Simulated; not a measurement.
Polarisabilities and homonuclear dispersion coefficients (atomic units). Level of theory: scalar-relativistic Kohn-Sham, PBE, spin-polarised, spherical densities, finite nucleus; open shells are filled with parallel spins first (spin-orbit coupling, left out, can overturn this in heavy ions); Fermi nuclear charge, rms radius of each element as measured or else 0.836 A^(1/3) + 0.57 fm (a radial shooting solver on a logarithmic mesh with Libxc functionals). Response by self-consistent Sternheimer equations with the Hartree and adiabatic LDA kernel, the relativistic mass of each level held fixed and spin-orbit coupling left out. For heavy and open-shell atoms this level of theory can miss by tens of per cent. "Uncoupled" leaves out the induced potential. Quadrupole and octupole values are given only where no p, d or f shell is open.

\begin{tabular}{lrrrrrrrr}
species & configuration & alpha1 (bohr^3) & alpha1, uncoupled & alpha2 (bohr^5) & alpha3 (bohr^7) & C6 & C8 & recommended alpha1 \\ \hline
Pm3+ & [Xe] 4f4 & 6.688 & 12.32 & - & - & 39.04 & - & - \\
Ac3+ & [Rn] & 10.05 & 17.06 & 42.51 & 328.1 & 79.77 & 1732 & - \\
Ni+ & [Ar] 3d9 & 9.612 & 12.98 & - & - & 33.66 & - & - \\
Gd & [Xe] 4f7 5d1 6s2 & 147.2 & 291.4 & - & - & 2251 & - & 158 +/- 20 \\
Au2+ & [Xe] 4f14 5d9 & 8.925 & 14.59 & - & - & 58.70 & - & - \\
Bi+ & [Hg] 6p2 & 27.86 & 43.51 & - & - & 257.1 & - & - \\
Am & [Rn] 5f7 7s2 & 147.3 & 280.3 & - & - & - & - & 131 +/- 25 \\
Fm+ & [Rn] 5f12 7s1 & 48.16 & 77.17 & - & - & 414.2 & - & - \\
\end{tabular}

Recommended values: Schwerdtfeger and Nagle, table of static dipole polarisabilities (2023 update), measured or computed.

Cost: 8 timed runs behind this took 1.3 to 4.4 s of wall time each (median 3.5 s), on one thread (processor not recorded).
